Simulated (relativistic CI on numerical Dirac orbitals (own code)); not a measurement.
**Inner-shell lines of Tc28+**

These numbers are calculated, not measured: Dirac-Coulomb-Breit CI, orbitals from a KLI potential per configuration, a model potential for QED, unscaled Slater integrals (own radial code, finite nucleus).

CI space (outside the closed core 1s2 2s2): 2p6.3s2.3p3, 2p5.3s2.3p3.3d, 2p5.3s2.3p3.4s, 2p5.3s2.3p3.4d, 2p6.3s.3p4, 2p5.3s.3p4.4s. Levels of other configurations are missing.

The table holds the strongest lines. The upper levels have an inner-shell vacancy. Auger decay, open to those above the ionisation limit, is not computed, and radiative decays to configurations outside the model are missing too. Absolute energies can be off by a few tenths of a per cent, so close lines can change order. LS names give the leading component, which can be well under half, for lower levels too. Brackets number the levels in order of energy.

```tsv
λ (Å)	Upper	Lower	A (s⁻¹)	gA (s⁻¹)
4.72516	2p5.3s2.3p3.3d 4D_3/2 [48]	2p6.3s2.3p3 4S°_3/2 [1]	7.46e+13	2.98e+14
4.72	2p5.3s2.3p3.3d 2D_5/2 [53]	2p6.3s2.3p3 4S°_3/2 [1]	5.50e+13	3.30e+14
4.71826	2p5.3s2.3p3.3d 2F_7/2 [100]	2p6.3s2.3p3 2D°_5/2 [3]	3.95e+13	3.16e+14
4.71218	2p5.3s2.3p3.3d 2D_5/2 [97]	2p6.3s2.3p3 2D°_3/2 [2]	4.43e+13	2.66e+14
4.70894	2p5.3s2.3p3.3d 2F_7/2 [107]	2p6.3s2.3p3 2D°_5/2 [3]	3.21e+13	2.57e+14
4.70841	2p5.3s2.3p3.3d 2D_3/2 [137]	2p6.3s2.3p3 2P°_3/2 [5]	9.31e+13	3.72e+14
4.70839	2p5.3s2.3p3.3d 2D_5/2 [138]	2p6.3s2.3p3 2P°_3/2 [5]	9.37e+13	5.62e+14
4.69951	2p5.3s2.3p3.3d 2D_5/2 [113]	2p6.3s2.3p3 2D°_5/2 [3]	4.20e+13	2.52e+14
4.69931	2p5.3s2.3p3.3d 2F_7/2 [114]	2p6.3s2.3p3 2D°_5/2 [3]	6.69e+13	5.35e+14
4.69192	2p5.3s2.3p3.3d 2D_3/2 [141]	2p6.3s2.3p3 2P°_3/2 [5]	7.21e+13	2.88e+14
4.53908	2p5.3s2.3p3.3d 2D_5/2 [175]	2p6.3s2.3p3 2D°_5/2 [3]	5.66e+13	3.40e+14
4.53243	2p5.3s2.3p3.3d 2F_7/2 [179]	2p6.3s2.3p3 2D°_5/2 [3]	4.66e+13	3.73e+14
4.53012	2p5.3s2.3p3.3d 4P_3/2 [154]	2p6.3s2.3p3 4S°_3/2 [1]	8.34e+13	3.33e+14
4.52566	2p5.3s2.3p3.3d 2D_3/2 [192]	2p6.3s2.3p3 2P°_1/2 [4]	8.95e+13	3.58e+14
4.5195	2p5.3s2.3p3.3d 2G_7/2 [189]	2p6.3s2.3p3 2D°_5/2 [3]	5.78e+13	4.62e+14
4.50335	2p5.3s2.3p3.3d 2D_5/2 [195]	2p6.3s2.3p3 2D°_5/2 [3]	6.02e+13	3.61e+14
4.50217	2p5.3s2.3p3.3d 2D_5/2 [214]	2p6.3s2.3p3 2P°_3/2 [5]	6.87e+13	4.12e+14
3.77007	2p5.3s2.3p3.4d 2F_7/2 [336]	2p6.3s2.3p3 2D°_5/2 [3]	3.66e+13	2.93e+14
3.76852	2p5.3s2.3p3.4d 2D_5/2 [324]	2p6.3s2.3p3 2D°_3/2 [2]	4.25e+13	2.55e+14
3.76697	2p5.3s2.3p3.4d 2D_5/2 [278]	2p6.3s2.3p3 4S°_3/2 [1]	4.70e+13	2.82e+14
```

The calculation behind this took 1.6 s on one thread (processor not recorded).
